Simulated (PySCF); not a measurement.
Compound: C₆H₈O.
Atom-mapped SMILES: `[CH2:1]=[CH:2][O:3][C:4](=[CH2:5])[CH:6]=[CH2:7]` (hydrogens: H8, H9 on C1; H10 on C2; H11, H12 on C5; H13 on C6; H14, H15 on C7)

Computed with PySCF at CAM-B3LYP/def2-SVPD, non-relativistic, on one gas-phase PBE0-D3(BJ)/def2-SVP geometry that isn't relaxed in the solvent. The solvent is an IEF-PCM continuum (Bondi radii, 1.10 Å for H, scaled by 1.2), and excitations are vertical TDDFT with non-equilibrium linear response and a frozen core. Only the electrostatic response of the medium enters.

Gas-phase singlets (H = HOMO, L = LUMO):

```tsv
state	E (eV)	λ (nm)	f	leading configurations
S1	5.502	225	0.305	H→L 94%
S2	6.180	201	0.380	H-1→L 92%
S3	6.385	194	0.138	H→L+1 92%
S4	6.511	190	0.036	H→L+2 88%
S5	6.932	179	0.044	H→L+3 56%, H-1→L+2 20%, H-1→L+1 9%
```

Task: Give the list for tetrahydrofuran (ε = 7.426), n² = 1.97.

Result: 
```
state  E (eV)  λ (nm)      f               leading configurations  change by rank (eV)
   S1   5.367     231  0.455                              H→L 97%               -0.135
   S2   6.076     204  0.407                            H-1→L 90%               -0.104
   S3   6.351     195  0.145                            H→L+1 87%               -0.034
   S4   6.559     189  0.043                            H→L+2 87%               +0.048
   S5   7.027     176  0.061  H→L+3 44%, H-1→L+2 27%, H-1→L+1 12%               +0.095
```

Task: How does the list change in dimethylsulfoxide (ε = 46.83)?

Result: 
```
state  E (eV)  λ (nm)      f               leading configurations  change by rank (eV)
   S1   5.349     232  0.476                              H→L 98%               -0.153
   S2   6.068     204  0.408                            H-1→L 89%               -0.112
   S3   6.347     195  0.145                            H→L+1 86%               -0.038
   S4   6.567     189  0.045                            H→L+2 86%               +0.056
   S5   7.047     176  0.065  H→L+3 40%, H-1→L+2 28%, H-1→L+1 14%               +0.115
```

Task: The ground-state energy changes by -0.149 eV from gas to dimethylsulfoxide. By how much does the total energy of gas-phase S1 change?

Result: E(S1) = E(S0) + excitation energy, so it changes by -0.149 − 0.153 = -0.302 eV: it is lowered more than the ground state, which is what a red shift means. This is the vertical state, with the slow part of the continuum still set for S0.

Task: How do the frontier levels move from gas to dimethylsulfoxide?

Result: 
```
orbital  gas (eV)  solvent (eV)  change (eV)                  Löwdin shares, gas              Löwdin shares, solvent
 LUMO+2      1.50          1.57        +0.07   C5 16 %, C1 13 %, C2 11 %, C6 9 %  C1 14 %, C5 13 %, C7 12 %, C2 12 %
 LUMO+1      1.42          1.43        +0.01   C2 30 %, C1 26 %, H10 7 %, O3 7 %    C2 32 %, C1 27 %, O3 7 %, H8 6 %
   LUMO      0.13          0.13         0.00  C7 24 %, C5 20 %, C6 17 %, C4 15 %  C7 24 %, C5 21 %, C6 17 %, C4 15 %
   HOMO     -7.85         -7.86        -0.01  C5 28 %, C4 16 %, O3 14 %, C7 10 %  C5 27 %, C4 16 %, O3 13 %, C7 10 %
 HOMO-1     -8.69         -8.71        -0.02  C1 24 %, C2 20 %, C7 14 %, C6 13 %  C1 25 %, C2 20 %, C7 14 %, C6 12 %
 HOMO-2    -10.29        -10.32        -0.03  C6 20 %, O3 20 %, C7 14 %, C4 13 %  C6 20 %, O3 20 %, C7 14 %, C4 13 %
 HOMO-3    -11.68        -11.62        +0.06  C6 17 %, C7 14 %, C4 12 %, O3 11 %  C6 19 %, C7 17 %, C4 12 %, H14 8 %
```

The HOMO–LUMO gap goes from 7.98 to 7.99 eV.

Conformer computed: `[CH2:1]=[CH:2][O:3][C:4](=[CH2:5])[CH:6]=[CH2:7]`: C1–C2–O3–C4 -149°, C2–O3–C4–C5 21°, O3–C4–C6–C7 2°.

Cost: 3 timed runs behind this (TDDFT CAM-B3LYP/def2-SVPD; inputs of 15 atoms) took 29 to 36 s of wall time each, on one thread of Intel Xeon Platinum 8488C. The hosts were shared with other jobs.
